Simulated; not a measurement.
Reactions of `N[SiH](O)S[SiH](N)F`.

Isolated molecules relaxed with PBE0-D4/def2-TZVP; ΔE leaves out vibrations. CCSD(T)/CBS adds triple-zeta CCSD(T) − MP2 to the extrapolated MP2 energy (def2 sets, frozen cores). This one scheme is used for every species. Functionals use def2-TZVPP. Elements past krypton have def2 core potentials. For Sb outer-core shells are correlated without core-valence functions, which leaves a few kJ/mol of doubt a bond. One conformer a species, not always the lowest.

| reaction | PBE-D4 (eV) | HF/CBS(def2) (eV) | CCSD(T)/CBS(def2) (eV) |
| --- | --- | --- | --- |
| `N[Si@H](F)S[Si@@H](N)O` + HCl → `N[SiH](O)Cl` + `N[SiH](F)S` | -0.22 | -0.63 | -0.33 |
| `N[Si@H](F)S[Si@@H](N)O` + `C=N` → `C=N[SiH](N)O` + `N[SiH](F)S` | 0.43 | 0.02 | 0.31 |
| `N[Si@H](F)S[Si@@H](N)O` + `[OH][SbH2]` → `N[SiH](F)[O][SbH2]` + `N[SiH](O)S` | -0.33 | -0.89 | -0.55 |
| `N[Si@H](F)S[Si@@H](N)O` + `BCl` → `N[SiH](F)BCl` + `N[SiH](O)S` | 1.08 | 0.99 | 1.11 |
| `N[Si@H](F)S[Si@@H](N)O` + H₂O → `N[SiH](O)F` + `N[SiH](O)S` | -0.16 | -0.74 | -0.33 |

Largest T1 diagnostic: 0.014, for `[OH][SbH2]`.

Wall times of runs on species here: PBE0-D4/def2-TZVP vibrational analysis (10 runs), 0.8 s to 3.2 min each. They ran on 2 to 4 threads of various AMD EPYC and Arm Neoverse processors (where recorded). Some shared hosts; development build.
